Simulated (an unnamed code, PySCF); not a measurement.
Gas-phase reaction (SMILES): C=CB(Br)C=C [bromo-bis(ethenyl)borane] + O (H2O) -> C=CB(O)C=C + Br (HBr); water cleaves one B-Br bond, a model of a ligand-exchange step.

Geometries: B3LYP-D3(BJ)/def2-TZVP minima from the unnamed code, one conformer each, not searched for the lowest. Cores are frozen in the correlated levels unless marked. Spin-orbit coupling is left out. Frozen are the shells of the preceding noble gas and the d and f shells that filled before the atom's block. No relativistic terms. CBS(X,Y): correlation extrapolated as X^-3; Hartree-Fock from the larger set. Unstable Hartree-Fock reference: C=CB(Br)C=C, C=CB(O)C=C. Thermal terms are rigid-rotor harmonic-oscillator values from B3LYP-D3(BJ) frequencies (unnamed code or PySCF) at 298.15 K and 1 atm. 1 Eh = 627.5095 kcal/mol.

| species | E, CCSD(T)/CBS(cc-pVTZ,cc-pVQZ) (unnamed code) (Eh) | E, PBE/def2-TZVPD (unnamed code) (Eh) | H - E (Eh) |
|---|---|---|---|
| C=CB(Br)C=C | -2753.29242 | -2754.46200 | 0.09851 |
| O (H2O) | -76.37426 | -76.38111 | 0.02495 |
| C=CB(O)C=C | -256.39699 | -256.48646 | 0.11248 |
| Br (HBr) | -2573.28320 | -2574.36895 | 0.00927 |

Question: Work out ΔE and ΔH at 298.15 K at the first level, then ΔH at the second.

Answer: 
1. ΔE = [(-256.39699) + (-2573.28320)] - [(-2753.29242) + (-76.37426)] = -0.01351 Eh = -8.5 kcal/mol at CCSD(T)/CBS(cc-pVTZ,cc-pVQZ).
2. The terms H - E add up to -0.00171 Eh, so ΔH = (-0.01351 + (-0.00171))×627.5095 = -9.6 kcal/mol.
3. At PBE/def2-TZVPD the same steps give ΔE = -7.7 and ΔH = -8.8 kcal/mol, a shift of +0.8 from the first level.
4. These values are not checked against measurement here, since the tables used lack a sound gas-phase enthalpy of formation for at least one species.
